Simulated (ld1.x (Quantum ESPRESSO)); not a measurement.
## einsteinium TM: all-electron and pseudo phase curves

- Element: einsteinium
- Generator: ld1.x (Quantum ESPRESSO) 7.5
- Type: norm-conserving Troullier–Martins (Kleinman–Bylander form)
- Functional: LDA (PZ)
- Relativity: scalar-relativistic
- Frozen core: [Xe] 4f14 5d10 5f10
- Valence charge: 11
- Reference configuration: 6s2 6p6 6d1 7s1.5 7p0 (charge +0.5)
- Partial waves: 6s (bound): rc 2.10 bohr; 6p (bound): rc 2.75 bohr; 6d (bound): rc 3.80 bohr
- Local potential: the d channel
- Core correction: a·sin(br)/r model core inside 2.10 bohr

Occupied shells without a wave of their own: 7s. They enter only through the test configuration that unscreens the potential, and ld1.x also counts them in the model core charge.

The phase is arctan(r·u′/u) with u = r·R(r), unwrapped; energies in Ry, scanned from -7 to 5 Ry. A pole is an energy at which the radial function vanishes at the test radius. The pseudo phase is shifted by a multiple of π to meet the all-electron one at the reference energy, and phase errors are pseudo minus all-electron; the curves can meet again beyond the range given. Levels narrower than the energy grid can be missing from the lists of poles.

**Question.** For each channel, where are the poles, and over which energies does the pseudopotential scatter like the atom?

**Answer.**

```
channel  radius (bohr)  reference energy (Ry)  poles, all-electron      poles, pseudo  unbroken range about the reference energy with phases within 0.05 rad  phase error 1 Ry above the reference energy (rad)
      s           4.10                  -4.82          -0.07, 3.43        -0.31, 2.53                                                             below -1.1                                             +0.000
      p           4.10                  -2.28    -2.27, 0.89, 4.80  -2.27, 0.77, 4.26                                                             below -0.3                                             +0.001
      d           4.10                  -0.35          -0.14, 2.45        -0.14, 2.49                                                              below 0.7                                             +0.041
```

The potential misses its own reference levels by up to 1.2 eV, so it is not fit for use. ld1.x takes every shell without a wave as core, so the model core holds the 7s electrons as well and exchange and correlation see them twice. This cancels in the reference configuration, but the file is broken for other ones, and its errors say nothing about a proper core correction.

Phases in the p channel:

```
E (Ry)  all-electron  pseudo
 -7.00         1.475   1.475
 -6.48         1.471   1.471
 -5.96         1.466   1.466
 -5.44         1.461   1.461
 -4.92         1.454   1.454
 -4.40         1.446   1.447
 -3.88         1.437   1.437
 -3.36         1.425   1.425
 -2.84         1.407   1.407
 -2.32         1.305   1.305
 -1.80        -1.778  -1.777
 -1.28        -1.839  -1.839
 -0.76        -1.987  -1.988
 -0.24        -2.923  -3.010
  0.28        -4.472  -4.511
  0.80        -4.692  -4.721
  1.32        -4.795  -4.839
  1.84        -4.914  -5.038
  2.36        -5.287  -6.561
  2.88        -7.275  -7.611
  3.40        -7.674  -7.759
  3.92        -7.775  -7.824
  4.44        -7.827  -7.868
  4.96        -7.865  -7.911
```

Timing: the calculation behind this took 2.5 s of wall time on one thread (processor not recorded).
